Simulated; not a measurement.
All-electron atom: Eu+ in [Xe] 4f7 6s1.

All-electron calculation, scalar-relativistic Kohn-Sham, PBEsol, spin-polarised, spherical densities, finite nucleus; open shells are filled with parallel spins first (spin-orbit coupling, left out, can overturn this in heavy ions); Fermi nuclear charge, rms radius 5.1115 fm. Program: a radial shooting solver on a logarithmic mesh with Libxc functionals.

Energy parts (eV):
part                      energy
total                 -294961.57
kinetic                315933.59
electron-nucleus      -718696.35
Hartree                114290.12
exchange-correlation    -6488.93

Orbitals (lengths in bohr, moments of r in powers of bohr; <r^-3> diverges for s and p1/2):
| orbital | occ. | eigenvalue (eV) | <1/r> | <r> | <r^-3> | <r^2> |
|---|---|---|---|---|---|---|
| 1s up | 1 | -48347.32 | 70.19 | 0.02233 | - | 0.0006797 |
| 1s down | 1 | -48347.31 | 70.19 | 0.02233 | - | 0.0006797 |
| 2s up | 1 | -7943.953 | 16.27 | 0.09515 | - | 0.01069 |
| 2s down | 1 | -7943.893 | 16.27 | 0.09514 | - | 0.01069 |
| 2p up | 3 | -7079.996 | 15.23 | 0.08391 | 10770 | 0.008594 |
| 2p down | 3 | -7079.953 | 15.23 | 0.08391 | 10770 | 0.008593 |
| 3s up | 1 | -1752.688 | 5.958 | 0.2498 | - | 0.07128 |
| 3s down | 1 | -1750.352 | 5.964 | 0.2496 | - | 0.07116 |
| 3p up | 3 | -1483.747 | 5.609 | 0.2482 | 2242 | 0.07141 |
| 3p down | 3 | -1481.425 | 5.616 | 0.2480 | 2247 | 0.07126 |
| 3d up | 5 | -1123.531 | 5.324 | 0.2261 | 303.6 | 0.06013 |
| 3d down | 5 | -1121.737 | 5.330 | 0.2258 | 304.3 | 0.05995 |
| 4s up | 1 | -354.1107 | 2.506 | 0.5664 | - | 0.3622 |
| 4s down | 1 | -348.5611 | 2.506 | 0.5663 | - | 0.3620 |
| 4p up | 3 | -265.6481 | 2.304 | 0.5999 | 497.1 | 0.4093 |
| 4p down | 3 | -260.1113 | 2.304 | 0.5998 | 496.6 | 0.4093 |
| 4d up | 5 | -142.3824 | 2.024 | 0.6547 | 55.91 | 0.4975 |
| 4d down | 5 | -136.8683 | 2.022 | 0.6553 | 55.78 | 0.4989 |
| 5s up | 1 | -51.9466 | 0.9651 | 1.373 | - | 2.124 |
| 5s down | 1 | -48.7508 | 0.9457 | 1.396 | - | 2.195 |
| 5p up | 3 | -30.8035 | 0.8091 | 1.616 | 66.26 | 2.971 |
| 5p down | 3 | -28.3448 | 0.7884 | 1.650 | 61.65 | 3.098 |
| 4f up | 7 | -10.3441 | 1.424 | 0.9481 | 6.916 | 1.223 |
| 6s up | 1 | -8.9574 | 0.3313 | 3.786 | - | 16.08 |
| 4f down | 0 | -5.5671 | 1.356 | 1.045 | 6.407 | 1.586 |

The highest occupied level is 6s up at -8.957 eV. The electron density at the nucleus is 6.049e+05 e/bohr^3 (large components only). For comparison, the ionisation energy in NIST's Atomic Spectra Database is 11.24 eV (semi-empirical). In exact Kohn-Sham theory the highest level is minus the ionisation energy, but local and semilocal functionals leave it too shallow, through self-interaction and a potential that decays too fast; potentials with the right tail come closer.

Time and hardware: the run behind this took 0.25 s of wall time on one thread (processor not recorded).
